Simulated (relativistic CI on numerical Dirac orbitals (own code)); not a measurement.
# Level scheme of Th88+

Method of calculation: Dirac-Coulomb-Breit CI, orbitals from a KLI potential per configuration, model QED (radiative potential, 1s self-energy scaled to tabulated hydrogen-like ionisation energies), unscaled Slater integrals (own radial code, finite nucleus).

Configuration list: 1s2, 1s.2s, 1s.2p, 1s.3s, 1s.3p, 1s.3d, 1s.4s, 1s.4p, 1s.4d, 1s.4f, 1s.5s, 1s.5p, 1s.5d, 1s.5f, 1s.5g, 1s.6s, 1s.6p, 1s.6d, 2s2. Levels of other configurations are missing.

| No. | Configuration | Term | J | E (eV) | % | jj configuration (%) |
| --- | --- | --- | --- | --- | --- | --- |
| 1 | 1s2 | 1S | 0 | 0 | 100 | closed (100) |
| 2 | 1s.2s | 3S | 1 | 91284 | 100 | 1s 2s (100) |
| 3 | 1s.2p | 3P° | 1 | 91428 | 67 | 1s 2p1/2 (100) |
| 4 | 1s.2s | 1S | 0 | 91526 | 100 | 1s 2s (100) |
| 5 | 1s.2p | 3P° | 0 | 91528 | 100 | 1s 2p1/2 (100) |
| 6 | 1s.2p | 3P° | 2 | 95357 | 100 | 1s 2p3/2 (100) |
| 7 | 1s.2p | 1P° | 1 | 95420 | 67 | 1s 2p3/2 (100) |
| 8 | 1s.3s | 3S | 1 | 109444 | 100 | 1s 3s (100) |
| 9 | 1s.3p | 3P° | 1 | 109481 | 67 | 1s 3p1/2 (100) |
| 10 | 1s.3p | 3P° | 0 | 109506 | 100 | 1s 3p1/2 (100) |
| 11 | 1s.3s | 1S | 0 | 109508 | 100 | 1s 3s (100) |
| 12 | 1s.3p | 3P° | 2 | 110653 | 100 | 1s 3p3/2 (100) |
| 13 | 1s.3d | 3D | 2 | 110661 | 60 | 1s 3d3/2 (100) |
| 14 | 1s.3d | 3D | 1 | 110669 | 100 | 1s 3d3/2 (100) |
| 15 | 1s.3p | 1P° | 1 | 110672 | 67 | 1s 3p3/2 (100) |
| 16 | 1s.3d | 3D | 3 | 110965 | 100 | 1s 3d5/2 (100) |
| 17 | 1s.3d | 1D | 2 | 110970 | 60 | 1s 3d5/2 (100) |
| 18 | 1s.4s | 3S | 1 | 115606 | 100 | 1s 4s (100) |
| 19 | 1s.4p | 3P° | 1 | 115621 | 67 | 1s 4p1/2 (100) |
| 20 | 1s.4p | 3P° | 0 | 115631 | 100 | 1s 4p1/2 (100) |
| 21 | 1s.4s | 1S | 0 | 115632 | 100 | 1s 4s (100) |
| 22 | 1s.4p | 3P° | 2 | 116109 | 100 | 1s 4p3/2 (100) |
| 23 | 1s.4d | 3D | 2 | 116113 | 60 | 1s 4d3/2 (100) |
| 24 | 1s.4d | 3D | 1 | 116117 | 100 | 1s 4d3/2 (100) |
| 25 | 1s.4p | 1P° | 1 | 116118 | 67 | 1s 4p3/2 (100) |
| 26 | 1s.4d | 3D | 3 | 116243 | 100 | 1s 4d5/2 (100) |
| 27 | 1s.4f | 3F° | 3 | 116243 | 57 | 1s 4f5/2 (100) |
| 28 | 1s.4f | 3F° | 2 | 116244 | 100 | 1s 4f5/2 (100) |
| 29 | 1s.4d | 1D | 2 | 116245 | 60 | 1s 4d5/2 (100) |
| 30 | 1s.4f | 3F° | 4 | 116304 | 100 | 1s 4f7/2 (100) |

Energies count from the lowest computed level; ° marks odd parity. Filled j subshells are mostly left out of the jj labels.

The mean weight of the leading LS term, summed over parents, in these 30 levels is 87 %, and that of the leading jj configuration (from the same eigenvectors) 100 %, so jj coupling describes them better and the LS labels are nominal.

At this charge energies of transitions that change n are usually good to better than 1 %, and those within a shell (Δn = 0) to a few per cent.

LS names give the leading component of a level, which can be under half, so a name can repeat, a term be missing and a line seem to break the LS rules.

Timing: a run of the calculation behind this took 2.2 s on one thread (processor not recorded).
